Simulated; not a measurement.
Values are calculated unless marked as measured or tabulated.
All-electron atom: the promethium ion Pm4+ in [Xe] 4f3. Level of theory: Dirac Kohn-Sham, PW91, spin-unpolarised, spherical densities, point nucleus; open shells fill j = l - 1/2 first (a radial shooting solver on a logarithmic mesh with Libxc functionals).

Unscreened Slater integrals over Kohn-Sham orbitals (hartree). Large and small components are both included. Empty in this configuration: 4f7/2.

\begin{tabular}{lr}
integral & value \\ \hline
F0(4f5/2,4f5/2) & 1.0606 \\
F2(4f5/2,4f5/2) & 0.50743 \\
F4(4f5/2,4f5/2) & 0.31898 \\
F0(4f5/2,5p3/2) & 0.68358 \\
F2(4f5/2,5p3/2) & 0.24148 \\
G2(4f5/2,5p3/2) & 0.12045 \\
G4(4f5/2,5p3/2) & 0.095186 \\
F0(4f5/2,5p1/2) & 0.70912 \\
G2(4f5/2,5p1/2) & 0.13669 \\
F0(4f5/2,5s1/2) & 0.76069 \\
G3(4f5/2,5s1/2) & 0.14420 \\
F0(4f5/2,4f7/2) & 1.0561 \\
F2(4f5/2,4f7/2) & 0.50527 \\
F4(4f5/2,4f7/2) & 0.31761 \\
G2(4f5/2,4f7/2) & 0.50432 \\
G4(4f5/2,4f7/2) & 0.31703 \\
G6(4f5/2,4f7/2) & 0.22825 \\
F0(5p3/2,5p3/2) & 0.57204 \\
F2(5p3/2,5p3/2) & 0.31090 \\
F0(5p3/2,5p1/2) & 0.58466 \\
G2(5p3/2,5p1/2) & 0.31515 \\
F0(5p3/2,5s1/2) & 0.60849 \\
G1(5p3/2,5s1/2) & 0.40668 \\
F0(5p3/2,4f7/2) & 0.68248 \\
F2(5p3/2,4f7/2) & 0.24271 \\
G2(5p3/2,4f7/2) & 0.12231 \\
G4(5p3/2,4f7/2) & 0.096439 \\
F0(5p1/2,5p1/2) & 0.59851 \\
F0(5p1/2,5s1/2) & 0.62475 \\
G1(5p1/2,5s1/2) & 0.43059 \\
F0(5p1/2,4f7/2) & 0.70790 \\
G4(5p1/2,4f7/2) & 0.10790 \\
F0(5s1/2,5s1/2) & 0.65580 \\
F0(5s1/2,4f7/2) & 0.75920 \\
G3(5s1/2,4f7/2) & 0.14586 \\
F0(4f7/2,4f7/2) & 1.0518 \\
F2(4f7/2,4f7/2) & 0.50317 \\
F4(4f7/2,4f7/2) & 0.31627 \\
F6(4f7/2,4f7/2) & 0.22769 \\
\end{tabular}

Time and hardware: the run behind this took 0.15 s of wall time on one thread of Arm Neoverse V2. The host was shared with other jobs.
